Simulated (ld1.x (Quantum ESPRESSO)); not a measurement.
PBEsol TM dataset for U, scalar-relativistic all-electron reference.

The input file (ld1.x (Quantum ESPRESSO) 7.5):

```
&input
   title='U', zed=92., rel=1, dft='PBESOL', iswitch=3,
   config='[Rn] 5f2.5 6d1.5 7s2 7p0',
   nld=4, rlderiv=4.55, eminld=-2.0, emaxld=5.0, deld=0.02
 /
 &inputp
   pseudotype=2, tm=.true., lloc=2,
   nlcc=.false.,
   file_pseudopw='U.UPF', file_wfcaegen='ae.wfc', file_wfcncgen='nc.wfc', file_beta='beta', file_chi='chi'
 /
4
7S  1  0   2.00   0.00  3.30  3.30  0.0
7P  2  1   0.00   0.00  4.20  4.20  0.0
5F  4  3   2.50   0.00  1.85  1.85  0.0
6D  3  2   1.50   0.00  2.70  2.70  0.0
 &test
   configts(1)='5f2.5 6d1.5 7s2 7p0'
 /
```

Command:

```bash
ld1.x < U.in > U.out
```

Output (shortened: banner, matrices, multipoles, cross overlaps and the repeated all-electron block are left out):

```
Program LD1 v.7.5
     --------------------------- All-electron run ----------------------------

     U
     scalar relativistic calculation

     atomic number is 92.00
     dft =PBESOL   lsd =0 sic =0 latt =0  beta=0.20 tr2=1.0E-14
     Exchange-correlation= PBESOL
                           (   1   4  10   8   0   0   0)
     mesh =1291 r(mesh) =  99.80432 a.u. xmin = -7.00 dx = 0.01250
     1 Ry =  13.60569312 eV, c = 137.03599908

     n l     nl                  e(Ry)          e(Ha)          e(eV)
     1 0     1S 1( 2.00)     -8531.3893     -4265.6946   -116075.4646
     2 0     2S 1( 2.00)     -1595.2997      -797.6498    -21705.1578
     2 1     2P 1( 6.00)     -1324.5977      -662.2988    -18022.0695
     3 0     3S 1( 2.00)      -402.9012      -201.4506     -5481.7497
     3 1     3P 1( 6.00)      -327.8023      -163.9011     -4459.9771
     4 0     4S 1( 2.00)      -102.7703       -51.3851     -1398.2611
     4 1     4P 1( 6.00)       -78.2516       -39.1258     -1064.6677
     3 2     3D 1(10.00)      -262.8630      -131.4315     -3576.4338
     5 0     5S 1( 2.00)       -22.9693       -11.4847      -312.5138
     5 1     5P 1( 6.00)       -15.3858        -7.6929      -209.3348
     4 2     4D 1(10.00)       -53.6513       -26.8257      -729.9636
     6 0     6S 1( 2.00)        -3.6228        -1.8114       -49.2904
     5 2     5D 1(10.00)        -7.4246        -3.7123      -101.0168
     4 3     4F 1(14.00)       -27.5704       -13.7852      -375.1139
     6 1     6P 1( 6.00)        -1.7849        -0.8925       -24.2854
     5 3     5F 1( 2.50)        -0.3548        -0.1774        -4.8270
     6 2     6D 1( 1.50)        -0.2010        -0.1005        -2.7351
     7 0     7S 1( 2.00)        -0.3275        -0.1638        -4.4562
     7 1     7P 1( 0.00)        -0.0858        -0.0429        -1.1673

     final scf error:  4.2E-15 reached in  35 iterations

     Etot =  -55944.396903 Ry,  -27972.198451 Ha, -761162.296210 eV

     Ekin =   65879.749763 Ry,   32939.874882 Ha,  896339.658297 eV
     Encl = -141701.965983 Ry,  -70850.982992 Ha,-1927953.464096 eV
     Eh   =   20807.710282 Ry,   10403.855141 Ha,  283103.320684 eV
     Exc  =    -929.890964 Ry,    -464.945482 Ha,  -12651.811095 eV

     normalization and overlap integrals

     s(1S/1S) =  1.000000  <r> =   0.0136  <r2> =    0.0003  r(max) =   0.0082
     s(2S/2S) =  1.000000  <r> =   0.0573  <r2> =    0.0039  r(max) =   0.0481
     s(2P/2P) =  1.000000  <r> =   0.0534  <r2> =    0.0035  r(max) =   0.0414
     s(3S/3S) =  1.000000  <r> =   0.1478  <r2> =    0.0250  r(max) =   0.1375
     s(3P/3P) =  1.000000  <r> =   0.1521  <r2> =    0.0269  r(max) =   0.1392
     s(4S/4S) =  1.000000  <r> =   0.3202  <r2> =    0.1156  r(max) =   0.3060
     s(4P/4P) =  1.000000  <r> =   0.3451  <r2> =    0.1351  r(max) =   0.3257
     s(3D/3D) =  1.000000  <r> =   0.1384  <r2> =    0.0224  r(max) =   0.1140
     s(5S/5S) =  1.000000  <r> =   0.6666  <r2> =    0.4965  r(max) =   0.6317
     s(5P/5P) =  1.000000  <r> =   0.7509  <r2> =    0.6325  r(max) =   0.7070
     s(4D/4D) =  1.000000  <r> =   0.3581  <r2> =    0.1475  r(max) =   0.3298
     s(6S/6S) =  1.000000  <r> =   1.4626  <r2> =    2.3885  r(max) =   1.3374
     s(5D/5D) =  1.000000  <r> =   0.8819  <r2> =    0.8829  r(max) =   0.7911
     s(4F/4F) =  1.000000  <r> =   0.3546  <r2> =    0.1473  r(max) =   0.2839
     s(6P/6P) =  1.000000  <r> =   1.8030  <r2> =    3.6589  r(max) =   1.6132
     s(5F/5F) =  1.000000  <r> =   1.4452  <r2> =    2.6068  r(max) =   1.0547
     s(6D/6D) =  1.000000  <r> =   3.1326  <r2> =   11.7108  r(max) =   2.3472
     s(7S/7S) =  1.000000  <r> =   3.9657  <r2> =   17.7586  r(max) =   3.4151
     s(7P/7P) =  1.000000  <r> =   5.9105  <r2> =   40.2447  r(max) =   4.8463

     ------------------------ End of All-electron run ------------------------

     --------------------- Generating NC pseudopotential ---------------------

      Generating local pot.: lloc=2, matching radius rcloc =   2.7000

      Wfc   7S  rcut= 3.331  Using Troullier-Martins method

      Wfc   7P  rcut= 4.171  Using Troullier-Martins method

      Wfc   5F  rcut= 1.828  Using Troullier-Martins method

     ------------------- End of pseudopotential generation -------------------

     Computing logarithmic derivative in   4.52438
     Message from routine run_pseudo:
     Warning: convergence not achieved
     Computing logarithmic derivative in   4.52438
     Computing the partial wave expansion
     R is outside the sphere for l=    0 j= 0.00
     R is outside the sphere for l=    1 j= 0.00
       no projector for channel:   2
     R is outside the sphere for l=    3 j= 0.00

     ---------------------- Testing the pseudopotential ----------------------

     U
     scalar relativistic calculation

     atomic number is 92.00   valence charge is  6.00
     dft =PBESOL   lsd =0 sic =0 latt =0  beta=0.20 tr2=1.0E-14
     mesh =1291 r(mesh) =  99.80432 xmin = -7.00 dx = 0.01250

     n l     nl             e AE (Ry)        e PS (Ry)    De AE-PS (Ry)
     4 3     5F   1( 2.50)       -0.35478       -0.35478       -0.00000
     3 2     6D   1( 1.50)       -0.20103       -0.20103       -0.00000
     1 0     7S   1( 2.00)       -0.32753       -0.32753        0.00000
     2 1     7P   1( 0.00)       -0.08580       -0.08580       -0.00000

     eps = 7.2E-11  iter =201

     Etot =  -55944.396903 Ry,  -27972.198451 Ha, -761162.296210 eV
     Etotps =   -13.350407 Ry,      -6.675203 Ha,    -181.641539 eV

     Ekin =      29.265022 Ry,      14.632511 Ha,     398.170908 eV
     Encl =     -33.153977 Ry,     -16.576989 Ha,    -451.082842 eV
     Ehrt =      12.449366 Ry,       6.224683 Ha,     169.382252 eV
     Ecxc =      -3.135322 Ry,      -1.567661 Ha,     -42.658223 eV
     Epseu=     -18.775496 Ry,      -9.387748 Ha,    -255.453634 eV

     ---------------------- End of pseudopotential test ----------------------
```

Note: ghost state, extra bound levels that the all-electron valence spectrum of the same l lacks: s at -7.4 eV. A true bound ghost makes a file unfit for plane-wave use.

Generation and configuration tests took about 7 s on one core of a shared server CPU.
